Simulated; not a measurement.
Values are calculated unless marked as measured or tabulated.
The germanium ion Ge4+, configuration [Ne] 3p6 3d10 4d2 (not the ground configuration). Code: a radial shooting solver on a logarithmic mesh with Libxc functionals. Model: scalar-relativistic Kohn-Sham, LDA (Slater exchange, VWN5 correlation), spin-polarised, spherical densities, finite nucleus; open shells are filled with parallel spins first; Fermi nuclear charge, rms radius 4.0742 fm.

Radial electron density D(r) = 4 pi r^2 rho(r):

r (bohr)  D(r) (e/bohr)   spin D(r)
0.006029          7.625  -0.0000501
0.007914          11.48  -0.0000754
0.01039           16.64   -0.000110
0.01353           22.78   -0.000151
0.01775           29.62   -0.000200
0.0233            35.59   -0.000252
0.03059           38.80   -0.000305
0.03983           38.11   -0.000351
0.05228           34.46   -0.000318
0.06862           31.86    0.000245
0.08936           34.43     0.00289
0.1173            41.38      0.0123
0.154             44.82      0.0374
0.2005            38.68      0.0872
0.2631            27.87       0.165
0.3454            23.80       0.237
0.4497            26.30       0.238
0.5903            25.03       0.128
0.7748            16.42    0.000273
1.009             7.381      0.0691
1.324             2.481       0.469
1.738             1.293       0.968
2.263             1.071        1.04
2.971            0.5810       0.580
3.9              0.1445       0.144
5.078           0.01442      0.0144
6.665         0.0003917    0.000392

D(r) has 3 maxima, at r = 0.0331, 0.149, 0.495 bohr, and minima at 0.0697, 0.337 bohr, inside which lie 2.08, 11.28 electrons.

The run behind this took 0.12 s of wall time on one thread (processor not recorded).
